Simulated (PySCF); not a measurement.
Deuteron quadrupole couplings in `O=C1CC=C([SiH3])CN1`

Compound: C₅H₉NOSi.
Cartesian coordinates in Å at the GFN2-xTB level; atoms count from 1:
```xyz
17
C5H9NOSi angstrom
O     -2.924   -0.540    1.419
C     -1.974   -0.211    0.740
C     -1.581   -0.908   -0.553
C     -0.094   -1.016   -0.657
C      0.695   -0.024   -0.256
Si     2.574   -0.038   -0.342
C      0.011    1.192    0.313
N     -1.166    0.817    1.065
H     -1.964   -0.296   -1.378
H     -2.072   -1.880   -0.596
H      0.314   -1.929   -1.063
H      3.105    0.075    1.019
H      3.007    1.128   -1.119
H      3.018   -1.276   -0.978
H     -0.269    1.865   -0.514
H      0.683    1.744    0.973
H     -1.372    1.310    1.919
```

Level: PBE0/pcSseg-1 (PySCF, non-relativistic); Q(2H) = 0.00286 b; rigid geometry, the same for H and D, with no vibrational averaging.

Question: Rank these positions by the coupling χzz of a deuteron there, largest first.
A. H14 (Si–H hydrogen)
B. H16 (methylene hydrogen)
C. H15 (methylene hydrogen)
D. H17 (amide N–H hydrogen)
E. H11 (vinylic hydrogen)
F. H10 (methylene hydrogen)

Answer: D (274 kHz), E (221 kHz), F (204 kHz), B (199 kHz), C (189 kHz), A (111 kHz).

What are Vzz, η and χzz (234.96 MHz × Q × Vzz) at all hydrogens?

```
atom  bonded to  bond length (Å)  Vzz (au)     η  χzz (kHz)
  H9         C3            1.096    0.2978  0.01        200
 H10         C3            1.090    0.3040  0.02        204
 H11         C4            1.079    0.3282  0.06        221
 H12        Si6            1.466    0.1608  0.02        108
 H13        Si6            1.467    0.1604  0.02        108
 H14        Si6            1.461    0.1646  0.02        111
 H15         C7            1.102    0.2816  0.05        189
 H16         C7            1.092    0.2957  0.08        199
 H17         N8            1.008    0.4075  0.18        274
```

Average by the element that carries the hydrogen.

on C: 203 kHz over 5 positions, mean bond length 1.092 Å; on Si: 109 kHz over 3 positions, mean bond length 1.464 Å; on N: 274 kHz over 1 position, mean bond length 1.008 Å.

How does χzz go with the bond length over the 5 C–H bonds?

A straight-line fit has a slope of -13.2 kHz for each 0.01 Å, with a correlation coefficient of -0.97, over lengths from 1.079 to 1.102 Å. The longer bonds have the smaller couplings here.

A static deuteron (I = 1) shows a doublet split by (3/2)χ, (3/4)χ(1 + η) and (3/4)χ(1 − η) with the field along z, y and x of the gradient. What are these for H10?

With |χ| = 204.3 kHz and η = 0.020: 306, 156 and 150 kHz, to first order and without motion.

Isolated species at its GFN2-xTB geometry (one conformer only). GFN2-xTB bond lengths can be off by several hundredths of an ångström, more for odd bonds, and the gradients follow them. The basis is small and wasn't made for field gradients, so the couplings can be 20 % off.

The PBE0/pcSseg-1 NMR shielding run behind this (17 atoms in its input) took 40 s (wall time) on one thread of Arm Neoverse V1, with a peak memory of 0.84 GiB. The host was shared with other jobs.
